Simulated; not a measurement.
Frontier orbitals of C5H5ClF2Hf (`[F][Hf]1234([F])([Cl])[C@H]5[C@@H]1[C@@H]2[C@@H]3[C@H]54`).

Cartesian coordinates in Å:
```
F 2.259 1.520 0.513
Hf 0.922 0.251 1.008
F 0.127 0.966 2.590
Cl 2.103 -1.677 1.702
C 0.340 -0.381 -1.350
C -0.354 -1.292 -0.521
C -1.315 -0.565 0.214
C -1.218 0.793 -0.162
C -0.198 0.906 -1.131
H 1.153 -0.625 -2.019
H -0.164 -2.351 -0.445
H -1.989 -0.970 0.955
H -1.805 1.605 0.243
H 0.139 1.820 -1.598
```

The species carries charge 0 and has multiplicity 1. Correlated methods include outer-core shells of Hf, which these sets cover unevenly. Hf: def2 effective core potential. The structure was optimised at the PBE0-D4/def2-TZVP level. Basis def2-TZVPP, the Gaussian-basis code of the program.

```csv
functional,HOMO (eV),LUMO (eV),gap (eV)
PBE,-6.81,-1.90,4.91
r2SCAN,-7.04,-1.73,5.31
PBE0,-7.93,-1.03,6.90
B3LYP,-7.67,-1.25,6.42
BHLYP,-8.82,-0.03,8.79
ωB97M-V,-10.01,1.03,11.04
HF,-10.12,2.13,12.25
```

From PBE to PBE0 the HOMO moves by −1.11 eV and the LUMO by +0.87 eV, and with ωB97M-V by −3.20 and +2.93 eV, so the gap grows from 4.91 to 11.04 eV with exact exchange. A positive LUMO is unbound and depends on the basis.

B3LYP here is the variant with VWN-RPA as its local correlation; programs differ in this.

Wall times of runs on this molecule (14 atoms): PBE0-D4/def2-TZVPP single point, 4.8 s; B97M-V/def2-TZVPP single point, 5.5 s; wB97M-V/def2-TZVPP single point, 9 s; PBE0-D4/def2-TZVP relaxation, 27 s; PBE0-D4/def2-TZVP vibrational analysis, 4.8 min. They ran on one NVIDIA H100 GPU, with 2 threads of AMD EPYC 7R13. The hosts and some GPUs were shared, and the program was a development build.
